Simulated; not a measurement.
PBE against FCI for BeH2. Each level is taken at its own relaxed geometries (where no basis is named, cc-pVDZ; no orbitals frozen; DFT functionals carry a dispersion term only where D3 is named).

The structure compared is the lowest at FCI among those that both levels reach and that pass the checks made (modes over 15 cm⁻¹, clear bonding, no singlet with degenerate open orbitals and, where defined, T1 under 0.022 for singlets or 0.03 for open shells and <S²> within 0.1 of the pure value). Its geometry at FCI:

```xyz
3

Be    -0.0001     0.0002     0.0002
H      0.5417    -0.7371     0.9772
H     -0.5415     0.7369    -0.9774
```
Charge 0, spin multiplicity 1.

```csv
quantity,HF,PBE,B3LYP (VWN5),MP2,CCSD(T),FCI,PBE − FCI
mean Be–H bond of the singlet (Å),1.339,1.347,1.334,1.337,1.339,1.339,+0.008
highest mode of the singlet (cm⁻¹),2287,2192,2246,2278,2250,2250,-58
harmonic zero-point energy of the singlet (kcal/mol),8.39,8.01,8.24,8.31,8.19,8.19,-0.18
```

Singlets are restricted at MP2, CCSD(T), FCI. Singlets are unrestricted at HF, PBE, B3LYP (VWN5). FCI started from a stationary point reached with CCSD(T)/cc-pVDZ. Only some starts were tried; other isomers or loose complexes may lie lower. Multiplicity 3 is left out (borderline bonding at FCI). Multiplicity 5 is left out (unconverged or unlike at the two levels, or too high above the lowest end found). Modes are matched by rank, not by symmetry. 

Full CI is exact within this basis, and small bases are far from the limit. Differences are taken before rounding.
FCI: Full CI is exact only within this basis, and gives the lowest state of the symmetry of its starting determinant.
Bonds are judged by distance (1.2 times the sum of covalent radii, 1.32 for bridging hydrogen, 1.5 where pieces are held stiffly; atoms across a flat four-ring of two O, N, S or halogen bridges, and doubly bridged s-block atoms, are not joined).
